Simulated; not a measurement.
Consider the ligand exchange at a Ge–O bond: `C[O][GeH]([Cl])[O]C` + NH₃ → `C[O][GeH]([NH2])[Cl]` + CH₃OH.

Program: an electronic-structure code. Geometries: PBE0-D4/def2-TZVP. ΔE: electronic, gas phase. CCSD(T)/CBS adds triple-zeta CCSD(T) − MP2 to the extrapolated MP2 energy (def2 sets, frozen cores). This one scheme is used for every species. DFT in def2-TZVPP. B3LYP here is the variant with VWN-RPA as its local correlation; programs differ in this. For Ge outer-core shells are correlated without core-valence functions, which leaves a few kJ/mol of doubt a bond. Scalar relativity is left out up to krypton. One conformer a species, not always the lowest.

`C[O][GeH]([Cl])[O]C`:

Z-matrix (Å, degrees):
```
C
O 1 1.412
H 1 1.091 2 107.5
H 1 1.095 2 111.8 3 119.1
H 1 1.097 2 111.9 3 -118.7
Ge 2 1.758 1 121.2 3 -177.4
O 6 1.746 2 106.5 1 169.1
Cl 6 2.155 2 107.2 1 51.2
H 6 1.526 2 114.5 1 -70.6
C 7 1.417 6 120.1 2 -56.0
H 10 1.095 7 111.5 6 -62.5
H 10 1.094 7 111.6 6 59.5
H 10 1.091 7 107.3 6 178.7
```

NH₃:

```xyz
4

N    -0.108   -0.024    0.259
H    -0.739   -0.385   -0.445
H     0.083    0.941    0.021
H     0.764   -0.531    0.165
```

`C[O][GeH]([NH2])[Cl]`:

```xyz
11

C     0.989    1.442   -0.436
O     0.544    0.799    0.740
Ge   -0.806   -0.326    0.617
N    -0.312   -1.674   -0.494
Cl   -1.095   -0.933    2.658
H     1.869    2.034   -0.174
H     0.230    2.122   -0.843
H     1.269    0.726   -1.217
H    -2.095    0.324    0.100
H     0.468   -2.227   -0.168
H    -1.061   -2.288   -0.783
```

CH₃OH:

Cartesian coordinates in Å:
```
C -0.060 -0.198 0.290
O -0.098 0.148 -1.076
H -0.570 -1.157 0.390
H -0.581 0.532 0.921
H 0.965 -0.317 0.663
H 0.344 0.992 -1.188
```

Is it downhill or uphill in electronic energy at CCSD(T)/CBS, and by how much? (Estimate.)

The calculation gave: Uphill: ΔE = +30.7 kJ/mol.

What do these levels give: r2SCAN-D4, B2PLYP, B3LYP, HF/def2-TZVPP, MP2/def2-TZVPP, CCSD/def2-TZVPP? (Best estimate.)

The calculation gave: r2SCAN-D4 32.5, B2PLYP 30.9, B3LYP 28.4, HF/def2-TZVPP 28.3, MP2/def2-TZVPP 32.1, CCSD/def2-TZVPP 30.0 kJ/mol.

Largest T1 diagnostic among the species: 0.011.

The D4 term adds +4.6 kJ/mol with B3LYP and +2.7 kJ/mol with PBE0; it sums over pairs of atoms, weighted by their polarisabilities, and B3LYP, whose exchange is more repulsive, gets the larger term. In def2-TZVPP, CCSD(T) changes the Hartree–Fock value by +3.2 kJ/mol (the triples alone add +1.5 kJ/mol) and MP2 changes it by +3.9 kJ/mol.

Wall times of runs on species here (4 to 13 atoms): PBE0-D4/def2-TZVPP single point (4 runs), 0.46 to 6.5 s each on 2 threads, plus one NVIDIA H100 GPU for one of the runs; r2SCAN-D4/def2-TZVPP single point (4 runs), 1.4 to 8 s each on 2 threads, plus one NVIDIA H100 GPU for one of the runs; CCSD(T)/def2-TZVPP single point (4 runs), 1.6 to 11 s each on 2 threads, plus one NVIDIA H100 GPU for 2 of the runs; PBE0-D4/def2-TZVP vibrational analysis (2 runs), 7.5 to 29 s each on 2 threads; PBE0-D4/def2-TZVP relaxation (4 runs), 2.4 to 50 s each on 2 threads, plus one NVIDIA H100 GPU for 2 of the runs. The processor was AMD EPYC 7R13 (where recorded). Some hosts and some GPUs were shared, and the program was a development build.
